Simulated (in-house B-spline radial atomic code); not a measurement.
Ionisation energies along the 65-electron series, configuration [Kr] 4d10 4f14 5s2 5p3, as differences of self-consistent energies. Dirac energy differences include first-order Breit, QED and recoil terms. NIST's values go from ground level to ground level; the uncertainty of those that are theory runs from under 0.1 % in few-electron ions to several per cent in heavy many-electron ones. Computed with a B-spline radial code for spherical atoms: Dirac-Hartree-Fock, average of the configuration, finite nuclei.

| ion | configuration after | ionisation energy (eV) | IE/(q+1)² (eV) | Breit and QED recoil part (eV) | tabulated value (eV) | tabulated kind | computed minus tabulated (eV) |
| --- | --- | --- | --- | --- | --- | --- | --- |
| Am30+ | [Kr] 4d10 4f14 5s2 5p2 | 988.7 | 1.0288 | -1.2802 | 980 | tabulated theory | 8.7 |
| Cm31+ | [Kr] 4d10 4f14 5s2 5p2 | ? | ? | ? | ? | tabulated theory | ? |
| Bk32+ | [Kr] 4d10 4f14 5s2 5p2 | 1095.4 | 1.0059 | -1.4584 | 1080 | tabulated theory | 15.4 |
| Cf33+ | [Kr] 4d10 4f14 5s2 5p2 | 1150.8 | 0.9955 | -1.5539 | 1120 | tabulated theory | 30.8 |
| Es34+ | [Kr] 4d10 4f14 5s2 5p2 | 1207.5 | 0.98574 | -1.6537 | 1180 | tabulated theory | 27.5 |
| Fm35+ | [Kr] 4d10 4f14 5s2 5p2 | 1265.6 | 0.97655 | -1.758 | 1230 | tabulated theory | 35.6 |
| Md36+ | [Kr] 4d10 4f14 5s2 5p2 | ? | ? | ? | ? | tabulated theory | ? |
| No37+ | [Kr] 4d10 4f14 5s2 5p2 | 1385.9 | 0.95976 | -1.9809 | 1350 | tabulated theory | 35.9 |

Q: Fill in the row of Cm31+.

A: ionisation energy (eV): 1041.4; IE/(q+1)² (eV): 1.017; Breit and QED recoil part (eV): -1.3673; tabulated value (eV): 1030; computed minus tabulated (eV): 11.4.

Q: Fill in the row of Md36+.

A: ionisation energy (eV): 1325.1; IE/(q+1)² (eV): 0.96791; Breit and QED recoil part (eV): -1.867; tabulated value (eV): 1290; computed minus tabulated (eV): 35.1.

Where a p, d or f electron is removed, the computed value is a mean over both j, so part of the spin-orbit splitting enters the gap to the tabulated one, beside averaging over terms, missing correlation and the tabulated value's own uncertainty.

Timing: 16 timed runs behind this took 0.85 to 1.8 s of wall time each (median 1.1 s), on one thread (processor not recorded).
